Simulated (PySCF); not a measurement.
Choosing a molecule for a target property.

Each SMILES stands for a single optimised conformer of the isolated species, non-relativistic unless stated. Electronic properties by PySCF.

Dipoles, sizes and rotational constants follow the conformer. The torsions of the flexible species, by atom-mapped SMILES:
- `[CH3:1][S:2][c:3]1[cH:4][n:5][c:6]([CH3:7])[p:8][cH:9]1`: C1–S2–C3–C4 1°

The conformers of `C1C[SiH]2CC[SiH]1CC2` aren't listed.

Task: Wanted: static isotropic polarisability above 120 au (B3LYP/def2-SVPD) and lowest singlet excitation below 6.4 eV (TDDFT B3LYP/def2-SVPD), at PBE0-D3(BJ)/def2-SVP geometries. Which candidate meets both?
A. `Cc1ncc(cp1)SC`
B. `F[Se](F)(F)(F)(F)F`
C. `C1[SiH]2CC[SiH](C1)CC2`
D. `Cl[Si](Cl)(Cl)Br`

Result: A. Computed values:
| species | static isotropic polarisability | lowest singlet excitation |
| --- | --- | --- |
| F[Se](F)(F)(F)(F)F | 35.8 au | 6.49 eV |
| Cl[Si](Cl)(Cl)Br | 85.6 au | 6.18 eV |
| C1[SiH]2CC[SiH](C1)CC2 | 115.2 au | 6.34 eV |
| Cc1ncc(cp1)SC | 131.0 au | 3.61 eV |

Task: Wanted: HOMO energy below -6.6 eV (B3LYP/def2-SVPD) and lowest triplet excitation (Tamm–Dancoff) below 6 eV (TDA B3LYP/def2-SVPD), at PBE0-D3(BJ)/def2-SVP geometries. Which candidate meets both?
A. `Cc1ncc(cp1)SC`
B. `C1[SiH]2CC[SiH](C1)CC2`
C. `Cl[Si](Cl)(Cl)Br`
D. `F[Se](F)(F)(F)(F)F`

Result: C. Computed values:
```
               species  HOMO energy  lowest triplet excitation (Tamm–Dancoff)
    F[Se](F)(F)(F)(F)F    -12.59 eV                                   6.07 eV
      Cl[Si](Cl)(Cl)Br     -8.87 eV                                   5.79 eV
C1[SiH]2CC[SiH](C1)CC2     -6.94 eV                                   6.21 eV
         Cc1ncc(cp1)SC     -6.22 eV                                   2.91 eV
```

Time and hardware: 4 timed runs behind this (TDDFT B3LYP/def2-SVPD; inputs of 5 to 22 atoms) took 23 s to 5.5 min of wall time each, on one thread of Arm Neoverse V2 or Intel Xeon 6975P-C (where recorded). Some hosts were shared with other jobs.
